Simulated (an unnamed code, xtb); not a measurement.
## Relative energy of two isomers of C3H9PSi2

Structure a: `CC1=C[SiH2]P[SiH2]1`, a singlet. Structure b: `CC#C[SiH2]P[SiH3]`, a singlet. Both are isolated molecules in the gas phase, relaxed with B3LYP/def2-SVP, each in the lowest conformer that the search found.

Quicker runs give these differences E(b) − E(a): GFN2-xTB +0.787 eV; HF/STO-3G +1.704 eV (at GFN2-xTB geometries); r2SCAN-D4/def2-SVP +1.440 eV (at GFN2-xTB geometries).

**Question.** Estimate E(b) − E(a) at the level CCSD(T)/def2-SVP + ΔMP2/def2-TZVPP.

**Answer.** Calculated at CCSD(T)/def2-SVP + ΔMP2/def2-TZVPP: E(b) − E(a) = +1.304 eV, so structure a lies lower.

How the difference moves with the method:

```tsv
level	geometry	E(b) − E(a) (eV)	departure from the last row (eV)	job, with rough time for the two
GFN2-xTB	GFN2-xTB	+0.787	−0.516	optimisation
HF/STO-3G	GFN2-xTB	+1.704	+0.400	single point, 0.4 s
r2SCAN-D4/def2-SVP	GFN2-xTB	+1.440	+0.136	single point, 3.9 s
B3LYP/def2-SVP	B3LYP/def2-SVP	+1.205	−0.098	optimisation, 53 s
HF/def2-SVP	B3LYP/def2-SVP	+1.081	−0.223	part of the CCSD(T) run
MP2/def2-SVP	B3LYP/def2-SVP	+1.255	−0.049	part of the CCSD(T) run
CCSD(T)/def2-SVP	B3LYP/def2-SVP	+1.284	−0.019	single point
CCSD(T)/def2-SVP + ΔMP2/def2-TZVPP	B3LYP/def2-SVP	+1.304		single point, 50 s
```

As drawn, b has 1 C≡C, 1 Si–H in place of 1 C=C, 1 C–Si, 1 C–H. Structure a has a 5-membered ring, b no ring.

None of the levels shown reverses the order. The largest departure from CCSD(T)/def2-SVP + ΔMP2/def2-TZVPP is that of GFN2-xTB, 0.516 eV. A small imaginary or near-zero mode remains, so no thermal terms are given. The last row adds to CCSD(T) the change of the MP2 difference between the two basis sets, here +0.019 eV.

The correlated steps freeze 18 core orbitals. Run with the unnamed code, xtb 6.7.1; the last row on 4 threads of Arm Neoverse V1 on a shared host.
